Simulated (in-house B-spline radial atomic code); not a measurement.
# Binding energies in Th

NIST's tabulated ground configuration is [Rn] 6d2 7s2; each binding energy is the energy of the ion with one electron taken from that subshell, relaxed, less that of the parent. All numbers are computed (Dirac-Kohn-Sham PBE, spherical fractional occupations; Fermi nucleus of rms radius 5.7848 fm) with a radial B-spline atomic code at the basis-set limit, not measured. Energies include first-order Breit, QED and recoil terms.

```tsv
subshell	X-ray name	binding energy (eV)	-ε (eV)	relaxation (eV)
1s	K	109803	109664.2	-745.3
2s	L1	20365.4	20315.1	-141.5
2p1/2	L2	19689.7	19593.1	-185.6
2p3/2	L3	16255	16160.6	-145.8
3s	M1	5114.1	5090.6	-42.9
3p1/2	M2	4786.7	4758.6	-46.6
3p3/2	M3	4002.5	3972.4	-40.2
3d3/2	M4	3477.4	3435.5	-48.7
3d5/2	M5	3316.2	3274.2	-46.5
4s	N1	1294.2	1279.5	-19.3
4p1/2	N2	1145.4	1130.2	-19.4
4p3/2	N3	943.3	927.6	-17.7
4d3/2	N4	703.5	686.6	-17.7
4d5/2	N5	666.1	649.2	-17.3
4f5/2	N6	351.3	333.2	-17.8
4f7/2	N7	341.8	323.6	-17.6
5s	O1	290.3	281.5	-9.7
5p1/2	O2	233.2	224.6	-9.4
5p3/2	O3	186.5	178.2	-8.6
5d3/2	O4	102.2	94.5	-7.7
5d5/2	O5	95.25	87.67	-7.49
6s	P1	50.38	45.56	-4.97
6p1/2	P2	33.63	29.14	-4.59
6p3/2	P3	25.52	21.32	-4.21
7s	-	6.86	4.41	-2.47
6d	-	6.22	3.09	-3.10
```

Relaxation = -ε minus the binding energy without Breit, QED and recoil terms. With a density functional, K lines can miss by some tenths of a per cent, more in light atoms. For a density functional the relaxation so defined is negative, because -ε of a Kohn-Sham level is smaller than the binding energy.

Emission lines follow as differences of binding energies, with λ = 12398.42 eV·Å / E:

```
 line          holes  energy (eV)  wavelength (Å)
 K-L3     1s → 2p3/2      93548.0         0.13254
 K-L2     1s → 2p1/2      90113.3         0.13759
 K-M3     1s → 3p3/2     105800.5         0.11719
L3-M5  2p3/2 → 3d5/2      12938.8         0.95824
L2-M4  2p1/2 → 3d3/2      16212.3         0.76475
L1-M3     2s → 3p3/2      16362.9         0.75772
L3-M1     2p3/2 → 3s      11140.9          1.1129
L2-N4  2p1/2 → 4d3/2      18986.2         0.65302
M5-N7  3d5/2 → 4f7/2       2974.4          4.1684
M4-N6  3d3/2 → 4f5/2       3126.1          3.9661
```

Question: What screening constant σ does Moseley's law, E = (3/4)·13.6057 eV·(Z - σ)², need for K-L3?

Answer: σ = -5.75.

Moseley's non-relativistic formula needs a falling, then negative, screening constant for heavy elements, because relativity binds the 1s electron more strongly than the formula allows.

Question: What does it cost to remove both a 3d5/2 and a 4d3/2 electron?

Answer: 4064.5 eV, which is 44.83 eV more than the two single binding energies together.

Question: What does it cost to remove both a 1s and a 3p3/2 electron?

Answer: 113950 eV, which is 141.5 eV more than the two single binding energies together.

Question: What does it cost to remove both a 2s and a 6s electron?

Answer: 20429 eV, which is 13.02 eV more than the two single binding energies together.

Time and hardware: 40 timed runs behind this took 1.6 to 2.3 s of wall time each (median 1.7 s), on one thread (processor not recorded).
